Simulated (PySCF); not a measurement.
At (astatine, neutral) across methods

[Xe] 4f14 5d10 6s1 6p5 7s1, high-spin 4P determinant (an excited configuration). Computed with PySCF 2.14 in aug-cc-pVTZ-DK3 (9s8p6d3f, 84 functions), with the spin-free X2C one-electron Hamiltonian (Gaussian nucleus).

```json
{"method": "PBE", "E (hartree)": "-22870.57", "mean ε 6p α (eV)": "-10.519", "mean ε 6p β (eV)": "-9.181", "mean ε 7s α (eV)": "-1.992", "Σ⟨r²⟩ (bohr²)": "95.17", "⟨S²⟩": "3.753"}
{"method": "PBE0", "E (hartree)": "-22870.20", "mean ε 6p α (eV)": "-11.865", "mean ε 6p β (eV)": "-10.021", "mean ε 7s α (eV)": "-2.431", "Σ⟨r²⟩ (bohr²)": "95.41", "⟨S²⟩": "3.754"}
{"method": "r2SCAN", "E (hartree)": "-22870.39", "mean ε 6p α (eV)": "-11.097", "mean ε 6p β (eV)": "-9.398", "mean ε 7s α (eV)": "-2.052", "Σ⟨r²⟩ (bohr²)": "95.90", "⟨S²⟩": "3.758"}
{"method": "LDA", "E (hartree)": "-22856.87", "mean ε 6p α (eV)": "-10.654", "mean ε 6p β (eV)": "-9.425", "mean ε 7s α (eV)": "-2.126", "Σ⟨r²⟩ (bohr²)": "94.91", "⟨S²⟩": "3.752"}
{"method": "r2SCAN0", "E (hartree)": "-22870.08", "mean ε 6p α (eV)": "-12.278", "mean ε 6p β (eV)": "-10.159", "mean ε 7s α (eV)": "-2.488", "Σ⟨r²⟩ (bohr²)": "95.87", "⟨S²⟩": "3.759"}
{"method": "M06", "E (hartree)": "-22870.64", "mean ε 6p α (eV)": "-11.360", "mean ε 6p β (eV)": "-9.793", "mean ε 7s α (eV)": "-2.218", "Σ⟨r²⟩ (bohr²)": "95.78", "⟨S²⟩": "3.753"}
```

Estimate the same row for UHF.

E (hartree) = -22863.89966; mean ε 6p α (eV) = -15.079; mean ε 6p β (eV) = -11.317; mean ε 7s α (eV) = -3.290; Σ⟨r²⟩ (bohr²) = 97.48; ⟨S²⟩ = 3.765.

Spin-orbit coupling, absent here, splits the open shell strongly. The outer electron is Rydberg-like, and this basis confines it to a smaller radius and binds it less than a complete one would.
